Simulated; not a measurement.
Results of a calculation; reference values are marked as such.
Lv XLVII, 70 electrons, occupied as [Xe] 4f14 6s2 (not the ground configuration). Level of theory: Dirac Kohn-Sham, PBE, spin-unpolarised, spherical densities, point nucleus (a radial shooting solver on a logarithmic mesh with Libxc functionals). Some entries of the table are withheld. Estimate them.

| orbital | occ. | eigenvalue (hartree) | <1/r> (bohr^-1) | r(max) (bohr) |
|---|---|---|---|---|
| 1s1/2 | 2 | -7914.113 | 215.8 | 0.004631 |
| 2s1/2 | 2 | -1691.000 | 58.54 | 0.03182 |
| 2p1/2 | 2 | -1639.428 | 57.90 | 0.02022 |
| 2p3/2 | 4 | -1145.042 | 30.00 | 0.03315 |
| 3s1/2 | 2 | -503.0308 | 20.02 | 0.09259 |
| 3p1/2 | 2 | -480.8781 | 19.75 | (1) |
| 3p3/2 | 4 | -359.8706 | 12.32 | (2) |
| 3d3/2 | 4 | -330.5540 | 12.21 | (3) |
| 3d5/2 | 6 | -311.0852 | 11.24 | (4) |
| 4s1/2 | 2 | -189.3663 | 8.449 | 0.2049 |
| 4p1/2 | 2 | -179.0172 | 8.278 | 0.1997 |
| 4p3/2 | 4 | -143.3048 | 5.767 | 0.2439 |
| 4d3/2 | 4 | -128.9270 | 5.610 | 0.2294 |
| 4d5/2 | 6 | -123.3776 | 5.262 | 0.2402 |
| 4f5/2 | 6 | (5) | 5.069 | 0.1939 |
| 4f7/2 | 8 | (6) | 4.940 | 0.1984 |
| 5s1/2 | 2 | (7) | (8) | 0.3969 |
| 5p1/2 | 2 | (9) | 4.007 | 0.3987 |
| 5p3/2 | 4 | (10) | 3.079 | 0.4687 |
| 5d3/2 | 0 | -67.57506 | 2.951 | 0.4717 |
| 5d5/2 | 0 | -65.59827 | 2.821 | 0.4882 |
| 6s1/2 | 2 | -53.95067 | 2.405 | 0.6804 |
| 6p1/2 | 0 | -51.57309 | 2.343 | 0.6919 |
| 6p3/2 | 0 | -45.84383 | 1.916 | 0.7860 |
| 7s1/2 | 0 | -35.73846 | 1.586 | 1.050 |

Answer. 
(1) 3p1/2 r(max) (bohr): 0.08417
(2) 3p3/2 r(max) (bohr): 0.1090
(3) 3d3/2 r(max) (bohr): 0.08205
(4) 3d5/2 r(max) (bohr): 0.08791
(5) 4f5/2 eigenvalue (hartree): -104.7768
(6) 4f7/2 eigenvalue (hartree): -103.0811
(7) 5s1/2 eigenvalue (hartree): -91.45720
(8) 5s1/2 <1/r> (bohr^-1): 4.121
(9) 5p1/2 eigenvalue (hartree): -86.68944
(10) 5p3/2 eigenvalue (hartree): -74.23334

The run behind this needed 0.19 s of wall time on one thread (processor not recorded).
